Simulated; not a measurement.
Problem. Species: Am72+. Configuration: [Ar] 3d5. All-electron calculation, scalar-relativistic Kohn-Sham, LDA (Slater exchange, VWN5 correlation), spin-polarised, spherical densities, finite nucleus; open shells are filled with parallel spins first (spin-orbit coupling, left out, can overturn this in heavy ions); Fermi nuclear charge, rms radius 5.9048 fm. Program: a radial shooting solver on a logarithmic mesh with Libxc functionals. Some entries of the table are withheld. Estimate them.

| orbital | occ. | eigenvalue (Ry) | <1/r> (bohr^-1) | r(max) (bohr) |
|---|---|---|---|---|
| 1s up | 1 | -9623.147 | 129.9 | 0.007670 |
| 1s down | 1 | -9623.069 | 129.9 | 0.007670 |
| 2s up | 1 | -2148.119 | 30.78 | 0.04590 |
| 2s down | 1 | -2145.786 | 30.81 | 0.04587 |
| 2p up | 3 | -1838.737 | (1) | 0.03951 |
| 2p down | 3 | -1836.677 | (2) | 0.03948 |
| 3s up | 1 | -812.1164 | (3) | 0.1274 |
| 3s down | 1 | -809.2055 | (4) | 0.1275 |
| 3p up | 3 | -724.5974 | 10.28 | 0.1298 |
| 3p down | 3 | -721.7938 | 10.25 | 0.1299 |
| 3d up | 5 | -660.9300 | 9.502 | 0.1048 |
| 3d down | 0 | -657.4862 | 9.486 | 0.1050 |

Solution. 
(1) 2p up <1/r> (bohr^-1): 25.28
(2) 2p down <1/r> (bohr^-1): 25.30
(3) 3s up <1/r> (bohr^-1): 11.81
(4) 3s down <1/r> (bohr^-1): 11.78

The calculation behind this took 0.12 s of wall time on one thread (processor not recorded).
